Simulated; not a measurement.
The numbers below are computed, except where a source is named.
Q: Coherent X-ray form factor from a spherical all-electron density. Code: a radial shooting solver on a logarithmic mesh with Libxc functionals. Model: Dirac Kohn-Sham, Slater X-alpha with alpha = 0.987, spin-unpolarised, spherical densities, finite nucleus; Fermi nuclear charge, rms radius of each element as measured or else 0.836 A^(1/3) + 0.57 fm.

sin(theta)/lambda (1/angstrom),f0 (electrons)
0.05,95.549
0.1,91.985
0.15,87.551
0.2,82.871
0.25,78.181
0.3,73.648
0.4,65.511
0.5,58.795
0.6,53.264
0.8,44.624
1,38.131
1.25,31.876
1.5,26.850
2,19.474

The species is in the configuration that NIST lists as its ground one. Which atom or ion scatters so?

A: Neutral berkelium, [Rn] 5f9 7s2. Extrapolating in s^2 from the first two rows gives f0(0) = 96.7, near the electron count 97; among species with that count, the fall with angle is slower the higher Z, and the table is that of Z = 97; from so few rows the species is fixed only to a neighbour or two.

The calculation behind this took 0.18 s of wall time on one thread (processor not recorded).
